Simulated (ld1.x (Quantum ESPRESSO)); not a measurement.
Logarithmic derivatives: Md, TM

ld1.x (Quantum ESPRESSO) 7.5 input, shortened:

```
&input
   title='Md', zed=101., rel=2, dft='PBESOL', iswitch=3,
   config='[Rn] 5f13 6d0 7s2 7p0', rel_dist='average'
 /
 &inputp
   pseudotype=2, tm=.true., lloc=-2, rcloc=1.75,
   nlcc=.true., new_core_ps=.true.
 /
4
6S  1  0   2.00   0.00  2.15  2.15  0.0
6P  2  1   6.00   0.00  1.45  1.45  0.0
6D  3  2   0.00   0.00  2.80  2.80  0.0
5F  4  3  13.00   0.00  0.80  0.80  0.0
 &test
   configts(1)='5f13 6s2 6p6 6d0 7s2 7p0'
 /
```

Open shells are filled in proportion to 2j + 1 (rel_dist='average').

Occupied shells without a wave of their own: 7s. They enter only through the test configuration that unscreens the potential, and ld1.x also counts them in the model core charge.

The phase is arctan(r·u′/u) with u = r·R(r), unwrapped; energies in Ry, scanned from -7 to 5 Ry. A pole is an energy at which the radial function vanishes at the test radius. The pseudo phase is shifted by a multiple of π to meet the all-electron one at the reference energy, and phase errors are pseudo minus all-electron; the curves can meet again beyond the range given. Levels narrower than the energy grid can be missing from the lists of poles.

```
channel  radius (bohr)  reference energy (Ry)  poles, all-electron  poles, pseudo  unbroken range about the reference energy with phases within 0.05 rad  phase error 1 Ry above the reference energy (rad)
      s           3.05                  -4.54          -4.52, 1.70    -4.52, 2.03                                                             below -0.8                                             +0.000
   p1/2           3.05                  -2.76          -2.72, 2.74    -2.72, 1.96                                                             below -0.2                                             -0.001
   p3/2           3.05                  -1.61          -1.46, 3.84    -1.46, 3.79                                                        the whole range                                             -0.000
   d3/2           3.05                  -0.05                 0.77           0.77                                                              below 2.4                                             -0.002
   d5/2           3.05                  -0.02                 0.93           0.92                                                              below 2.5                                             -0.003
   f5/2           3.05                  -0.47          -0.44, 3.68    -0.44, 3.86                                       not even at the reference energy                                             +0.004
   f7/2           3.05                  -0.32          -0.28, 3.75    -0.28, 3.92                                                              below 1.4                                             +0.004
```

A Bessel basis up to 400 Ry misses an occupied level by 0.06 Ry, so cutoffs and ghosts were not judged. The potential misses its own reference levels by up to 0.4 eV. ld1.x takes every shell without a wave as core, so the model core holds the 7s electrons as well and exchange and correlation see them twice. This cancels in the reference configuration, but the file is broken for other ones, and its errors say nothing about a proper core correction.

Phases in the f7/2 channel:

| E (Ry) | all-electron | pseudo |
| --- | --- | --- |
| -7.00 | 1.452 | 1.452 |
| -6.48 | 1.448 | 1.448 |
| -5.96 | 1.444 | 1.444 |
| -5.44 | 1.438 | 1.438 |
| -4.92 | 1.432 | 1.432 |
| -4.40 | 1.425 | 1.425 |
| -3.88 | 1.417 | 1.417 |
| -3.36 | 1.408 | 1.408 |
| -2.84 | 1.396 | 1.396 |
| -2.32 | 1.382 | 1.382 |
| -1.80 | 1.363 | 1.363 |
| -1.28 | 1.335 | 1.335 |
| -0.76 | 1.283 | 1.283 |
| -0.24 | -1.679 | -1.678 |
| 0.28 | -1.897 | -1.895 |
| 0.80 | -2.050 | -2.044 |
| 1.32 | -2.454 | -2.422 |
| 1.84 | -3.687 | -3.599 |
| 2.36 | -4.364 | -4.328 |
| 2.88 | -4.568 | -4.546 |
| 3.40 | -4.666 | -4.648 |
| 3.92 | -4.732 | -4.712 |
| 4.44 | -4.789 | -4.763 |
| 4.96 | -4.854 | -4.815 |

The calculation behind this took 4.9 s of wall time on one thread (processor not recorded).
